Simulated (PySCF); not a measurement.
# How methods differ on the excitation energy of Ra

Ra [Rn] 7s2 (1S) → Ra [Rn] 6d1 7s1 (3D), as a difference of total energies. All numbers are calculated (PySCF 2.14, scalar relativity by spin-free X2C-1e, in aug-cc-pwCVTZ-X2C). The calculations carry no spin-orbit coupling.

```json
{"method": "UHF", "excitation energy (cm⁻¹)": "11042"}
{"method": "TPSS", "excitation energy (cm⁻¹)": "10573"}
{"method": "B3LYP", "excitation energy (cm⁻¹)": "12947"}
```

For comparison: 14271 cm⁻¹ (measured; NIST levels, between the centres of gravity of the two terms).
